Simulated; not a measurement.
The gradient vanishes at this geometry of C3H2.

```xyz
5

C      1.9306     0.4015    -0.5317
C      0.7206     0.2655    -0.1067
C     -0.5382    -0.1198     0.1420
H     -0.9695    -0.9801    -0.3522
H     -1.1434     0.4329     0.8488
```
Charge 0, spin multiplicity 3.

Problem. Minimum or saddle, according to CAM-B3LYP/def2-TZVP, unrestricted as run?

Solution. Minimum. Modes (cm⁻¹): 325, 438, 658, 865, 1036, 1357, 1450, 3160, 3252. At this level the state lies 28.5 kcal/mol above the end found at multiplicity 1. At this point <S²> = 2.04.
